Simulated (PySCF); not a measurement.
What settings do to a single point of Ac(CN)3

The sound run of Ac(CN)3 (singlet) uses PySCF 2.14.0, RKS PBE, Ac Stuttgart RSC 1997 with ECP60, C def2-SVP, N def2-SVP; non-relativistic Hamiltonian with scalar-relativistic core potentials where named; density fitting; no spin-orbit coupling, grid (50, 194), threshold 1e-8 Eh and 55 cycles, at the relaxed geometry:

```xyz
7

Ac    0.0000    0.0000    0.6189
C     2.4109    0.0000   -0.1696
N     3.5822    0.0000   -0.3205
C    -1.2055    2.0879   -0.1696
N    -1.7911    3.1023   -0.3205
C    -1.2054   -2.0879   -0.1696
N    -1.7911   -3.1023   -0.3205
```

There Ac1 has a Mulliken charge of 1.05 e and the dipole about the centre of mass is 6.53 D. Each run below changes one thing and starts from free metal ions and neutral atoms unless it says otherwise; with 55 cycles, smearing, a level shift and second-order steps follow where DIIS fails, and their cycles count. Energy shifts count from the sound run. On f atoms grids over 110 angular points are at least (60, 302).

```tsv
change	outcome	cycles	energy shift (eV)	largest force component (eV/Å)	charge on Ac1 (e)	dipole about the centre of mass (D)
threshold 0.001	converged	6	0.0010	0.01	1.05	6.57
charge changed by -3, spin kept, limit 87 cycles	refused	–	–	–	–	–
```

**Question.** One further run converged with energy shift (eV) 0.71, largest force component (eV/Å) 5.27, charge on Ac1 (e) 1.15, dipole about the centre of mass (D) 7.03. Which change was it?
A. cycle limit 3
B. all coordinates × 1.05
C. start from a density of up to 30 smeared cycles (not counted)

**Answer.** B.

**Question.** And the other changes listed?

**Answer.** 
```json
{"change": "start from a density of up to 30 smeared cycles (not counted)", "outcome": "converged", "cycles": "9", "energy shift (eV)": "0.0000", "largest force component (eV/Å)": "0.02", "charge on Ac1 (e)": "1.05", "dipole about the centre of mass (D)": "6.53"}
{"change": "cycle limit 3", "outcome": "not converged", "cycles": "3", "energy shift (eV)": "–", "largest force component (eV/Å)": "–", "charge on Ac1 (e)": "–", "dipole about the centre of mass (D)": "–"}
```

Forces carry noise of the integration grid, about 0.01 to 0.03 eV/Å.

Cost: 6 of the runs behind this (PySCF; inputs of 7 atoms; 1 unconverged or failed) lasted 2.3 s to 2 min of wall time each (median 9.3 s), on 4 threads of Arm Neoverse V1. The hosts were shared with other jobs.
